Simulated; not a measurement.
Total energies of C₂H₃Cl₃GaN (`CC#[N+][Ga-]([Cl])([Cl])[Cl]`).

Cartesian coordinates in Å:
```
C -0.371 -2.226 0.246
C -0.134 -0.814 0.087
N 0.054 0.305 -0.039
Ga 0.388 2.333 -0.258
Cl 1.848 2.656 1.286
Cl -1.588 3.095 0.105
Cl 1.094 2.400 -2.286
H 0.424 -2.787 -0.248
H -0.385 -2.475 1.308
H -1.331 -2.487 -0.201
```

The species carries charge 0 and has multiplicity 1. Correlated methods include outer-core shells of Ga, which these sets cover unevenly. Scalar relativity is left out up to krypton. The structure was optimised at the PBE0-D4/def2-TZVP level. Basis def2-TZVPP.

RPA on PBE orbitals: Hartree–Fock energy of these orbitals -3433.88650 Eh, correlation -2.04902 Eh (frozen core).

| functional | energy without D4 (Eh) | D4 term (kJ/mol) |
| --- | --- | --- |
| LDA (SPW92) | -3429.84725 | – |
| PBE | -3437.47383 | -32.3 |
| revPBE | -3438.06010 | -80.4 |
| BLYP | -3438.50984 | -67.6 |
| r2SCAN | -3438.32776 | -8.3 |
| B97M-V | -3437.77227 | – |
| PBE0 | -3437.63596 | -28.1 |
| B3LYP | -3438.59433 | -52.2 |
| r2SCANh | -3438.30623 | -9.0 |
| r2SCAN0 | -3438.27596 | -10.0 |
| HSE06 (plane-wave form) | -3437.60547 | -26.7 |
| BHLYP | -3438.40137 | -45.1 |
| CAM-B3LYP | -3438.59545 | -29.4 |
| LC-ωPBE | -3437.78045 | – |
| ωB97X-V | -3438.08281 | – |
| ωB97M-V | -3438.28813 | – |
| B2PLYP | -3437.64558 | – |
| PBE-QIDH | -3437.03833 | – |

B3LYP takes the VWN-RPA correlation (the form of Gaussian; ORCA's B3LYP/G). HSE06 is the plane-wave form, built on full-range PBE exchange. The double hybrids freeze the cores in their second-order part.

LC-ωPBE has ω = 0.4 bohr⁻¹.

Wall-clock times of runs on this molecule (10 atoms): LC-wPBE/def2-TZVPP single point, 1.8 s; PBE0-D4/def2-TZVPP single point, 2.5 s; B97M-V/def2-TZVPP single point, 4.6 s; wB97M-V/def2-TZVPP single point, 7.5 s; PBE0-D4/def2-TZVP relaxation, 18 s; PBE0-D4/def2-TZVP vibrational analysis, 2.4 min. They ran on 4 threads of AMD EPYC 9R45. The hosts were shared, so the times are rough. The program was a development build.
